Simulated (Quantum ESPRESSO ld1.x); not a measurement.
Input file for ld1.x (Quantum ESPRESSO 7.5):

```
 &input
    atom='Ra',
    iswitch=1,
    rel=1,
    lsd=1,
    dft='PZ',
    config='[Hg] 6p5',
    verbosity='high',
    prefix='ld1',
    max_out_wfc=37,
    file_charge='ld1.rho',
 /
```

It prints (banner and zero overlaps left out):

```
     Program LD1 v.7.5 starts

     --------------------------- All-electron run ----------------------------

     scalar relativistic calculation

     atomic number is 88.00
     dft =PZ   lsd =1 sic =0 latt =0  beta=0.20 tr2=1.0E-14
     Exchange-correlation= PZ
                           (   1   1   0   0   0   0   0)
     mesh =2137 r(mesh) = 100.55081 a.u. xmin = -8.00 dx = 0.00800
     1 Ry =  13.60569312 eV, c = 137.03599908

     n l     nl                  e(Ry)          e(Ha)          e(eV)
     1 0     1S 1( 1.00)   -7657.842545677   -3828.921272838-104190.2556607
     2 0     2S 1( 1.00)   -1408.919394442    -704.459697221 -19169.3249158
     2 1     2P 1( 3.00)   -1187.325195226    -593.662597613 -16154.3822434
     3 0     3S 1( 1.00)    -350.834902209    -175.417451104  -4773.3520163
     3 1     3P 1( 3.00)    -288.621228471    -144.310614235  -3926.8918634
     4 0     4S 1( 1.00)     -87.385683101     -43.692841551  -1188.9427876
     4 1     4P 1( 3.00)     -67.034890561     -33.517445280   -912.0561495
     3 2     3D 1( 5.00)    -230.986589142    -115.493294571  -3142.7326474
     5 0     5S 1( 1.00)     -19.643073772      -9.821536886   -267.2576337
     5 1     5P 1( 3.00)     -13.542746745      -6.771373372   -184.2584563
     4 2     4D 1( 5.00)     -45.340143553     -22.670071777   -616.8840793
     6 0     6S 1( 1.00)      -4.335834468      -2.167917234    -58.9920332
     5 2     5D 1( 5.00)      -6.894792938      -3.447396469    -93.8084369
     4 3     4F 1( 7.00)     -21.874661509     -10.937330754   -297.6199317
     6 1     6P 1( 3.00)      -2.908441046      -1.454220523    -39.5713563
     1 0     1S 2( 1.00)   -7657.839911741   -3828.919955870-104190.2198242
     2 0     2S 2( 1.00)   -1408.917979674    -704.458989837 -19169.3056669
     2 1     2P 2( 3.00)   -1187.323211533    -593.661605766 -16154.3552539
     3 0     3S 2( 1.00)    -350.833231315    -175.416615658  -4773.3292826
     3 1     3P 2( 3.00)    -288.619410745    -144.309705372  -3926.8671319
     4 0     4S 2( 1.00)     -87.383113836     -43.691556918  -1188.9078310
     4 1     4P 2( 3.00)     -67.032130620     -33.516065310   -912.0185986
     3 2     3D 2( 5.00)    -230.984885075    -115.492442537  -3142.7094624
     5 0     5S 2( 1.00)     -19.636468951      -9.818234475   -267.1677706
     5 1     5P 2( 3.00)     -13.535365070      -6.767682535   -184.1580234
     4 2     4D 2( 5.00)     -45.337148575     -22.668574288   -616.8433306
     6 0     6S 2( 1.00)      -4.294867744      -2.147433872    -58.4346525
     5 2     5D 2( 5.00)      -6.882418876      -3.441209438    -93.6400792
     4 3     4F 2( 7.00)     -21.871512891     -10.935756446   -297.5770925
     6 1     6P 2( 2.00)      -2.864397254      -1.432198627    -38.9721100

     final scf error:  5.7E-15 reached in  25 iterations

     Etot =  -49919.418144 Ry,  -24959.709072 Ha, -679188.284146 eV
     Total magnetization:    1.00 Bohr mag.

     Ekin =   57743.728251 Ry,   28871.864125 Ha,  785643.446360 eV
     Encl = -125464.464367 Ry,  -62732.232183 Ha,-1707031.000018 eV
     Eh   =   18647.022253 Ry,    9323.511127 Ha,  253705.662438 eV
     Exc  =    -845.704282 Ry,    -422.852141 Ha,  -11506.392927 eV
```

Run on one thread of a shared host, so times are rough (Intel(R) Xeon(R) Processor @ 2.60GHz): 0.94 s of CPU time, 0.99 s wall, 25 iterations on 2137 mesh points.
